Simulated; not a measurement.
Input (PBE0/def2-TZVP):

Input:
```yaml
crystal:
  periodic: [false, false, false]
  atoms:
    - {symbol: Al, position_ang: [0.07951754, -0.50892024, -0.01259072]}
    - {symbol: O, position_ang: [1.09530182, 0.46530510, -0.97250662]}
    - {symbol: H, position_ang: [1.06115209, 1.42158845, -1.04595819]}
    - {symbol: O, position_ang: [-1.17764818, 0.06171992, 0.98554525]}
    - {symbol: H, position_ang: [-1.43610916, 0.97817455, 1.10532848]}
basis:
  gaussian:
    orbitals: def2-TZVP
hamiltonian:
  xc: {name: PBE0}
magnetization: {spin_polarized: true, initial_magnetization: 1}
relax: {f_tol: 0.003, max_steps: 100}
```

Output:

```
Functional definition: PBE0
integrals: 0.03 GiB planned
669 factors; their error is unknown
mean field: 0.38 GiB planned
mean field evaluation 1: about -10708.9573 eV, gradient 5.7e1 eV
mean field evaluation 2: about -10664.8303 eV, gradient 1.1e2 eV
mean field evaluation 4: about -10719.8544 eV, gradient 2.7e0 eV
mean field evaluation 8: about -10719.8853 eV, gradient 3.6e-2 eV
mean field evaluation 16: about -10719.9069 eV, gradient 5.7e-5 eV
mean field -10719.90694106 eV, -393.9493138702 hartree, gradient 1.5e-5 eV, S^2 0.751280; 0 other end points of the search recorded, 0 dependent functions left out
the calculation of the forces begins
reference -10719.90696846 eV, -393.9493148771 hartree; 16, 15 occupied and 95, 96 virtual orbitals, 669 factors
relax step   1: F+E_penalty+E_count = -10719.90694106 eV  Δ(F+E_penalty+E_count) = +0.000e0 eV  max|allowed force component| = 1.598e-1 eV/Å  Δτ_max = 0.0000 Å  (32 SCF iters, accepted)
these checks for a lower state are left out or cut short: starts, cluster_reference, orbital_swaps, neighbouring_geometries, increment
integrals: 0.03 GiB planned
669 factors; their error is unknown
mean field: 0.38 GiB planned
mean field -10719.90801684 eV, -393.9493534044 hartree, gradient 7.5e-6 eV, S^2 0.751271; 0 other end points of the search recorded, 0 dependent functions left out
the calculation of the forces begins
reference -10719.90804422 eV, -393.9493544103 hartree; 16, 15 occupied and 95, 96 virtual orbitals, 669 factors
relax step   2: F+E_penalty+E_count = -10719.90801684 eV  Δ(F+E_penalty+E_count) = -1.076e-3 eV  max|allowed force component| = 7.677e-2 eV/Å  Δτ_max = 0.0054 Å  (33 SCF iters, accepted)
these checks for a lower state are left out or cut short: starts, cluster_reference, orbital_swaps, neighbouring_geometries, increment
integrals: 0.03 GiB planned
669 factors; their error is unknown
mean field: 0.38 GiB planned
mean field evaluation 32: about -10719.9083 eV, gradient 2.3e-3 eV
mean field -10719.90829854 eV, -393.9493637566 hartree, gradient 7.5e-6 eV, S^2 0.751263; 0 other end points of the search recorded, 0 dependent functions left out
the calculation of the forces begins
reference -10719.90832589 eV, -393.9493647616 hartree; 16, 15 occupied and 95, 96 virtual orbitals, 669 factors
relax step   3: F+E_penalty+E_count = -10719.90829854 eV  Δ(F+E_penalty+E_count) = -2.817e-4 eV  max|allowed force component| = 3.678e-3 eV/Å  Δτ_max = 0.0057 Å  (33 SCF iters, accepted)
these checks for a lower state are left out or cut short: starts, cluster_reference, orbital_swaps, neighbouring_geometries, increment
integrals: 0.03 GiB planned
669 factors; their error is unknown
mean field: 0.38 GiB planned
mean field -10719.90830304 eV, -393.9493639221 hartree, gradient 6.6e-6 eV, S^2 0.751263; 0 other end points of the search recorded, 0 dependent functions left out
the calculation of the forces begins
reference -10719.90833039 eV, -393.9493649269 hartree; 16, 15 occupied and 95, 96 virtual orbitals, 669 factors
relax step   4: F+E_penalty+E_count = -10719.90830304 eV  Δ(F+E_penalty+E_count) = -4.502e-6 eV  max|allowed force component| = 4.073e-3 eV/Å  Δτ_max = 0.0009 Å  (23 SCF iters, accepted)
these checks for a lower state are left out or cut short: starts, cluster_reference, orbital_swaps, neighbouring_geometries, increment
integrals: 0.03 GiB planned
669 factors; their error is unknown
mean field: 0.38 GiB planned
mean field -10719.90831553 eV, -393.9493643809 hartree, gradient 1.6e-5 eV, S^2 0.751262; 0 other end points of the search recorded, 0 dependent functions left out
the calculation of the forces begins
reference -10719.90834285 eV, -393.9493653850 hartree; 16, 15 occupied and 95, 96 virtual orbitals, 669 factors
relax step   5: F+E_penalty+E_count = -10719.90831553 eV  Δ(F+E_penalty+E_count) = -1.249e-5 eV  max|allowed force component| = 2.103e-3 eV/Å  Δτ_max = 0.0040 Å  (25 SCF iters, accepted)
integrals: 0.03 GiB planned
669 factors; their error is unknown
mean field: 0.38 GiB planned
mean field evaluation 64: about -10719.9083 eV, gradient 2.7e-3 eV
mean field -10719.90831553 eV, -393.9493643809 hartree, gradient 2.0e-5 eV, S^2 0.751262; 1 other end points of the search recorded, 0 dependent functions left out
the calculation of the forces begins
reference -10719.90834285 eV, -393.9493653850 hartree; 16, 15 occupied and 95, 96 virtual orbitals, 669 factors
Total energy: -10719.90834285 eV, -393.9493653850 hartree
Atom 0 at     0.079540    -0.509066    -0.012594 Å, force    -0.000179     0.001143     0.000028 eV/Å
Atom 1 at     1.090602     0.465250    -0.968541 Å, force     0.002103    -0.000366    -0.001732 eV/Å
Atom 2 at     1.049441     1.418805    -1.035794 Å, force    -0.000617     0.000042     0.000515 eV/Å
Atom 3 at    -1.173186     0.063291     0.981618 Å, force    -0.001878    -0.001072     0.001697 eV/Å
Atom 4 at    -1.424184     0.979588     1.095131 Å, force     0.000571     0.000253    -0.000508 eV/Å
Dipole moment:    -0.062728     0.401466     0.009932 e Å
```

It need not be the lowest isomer of its formula.
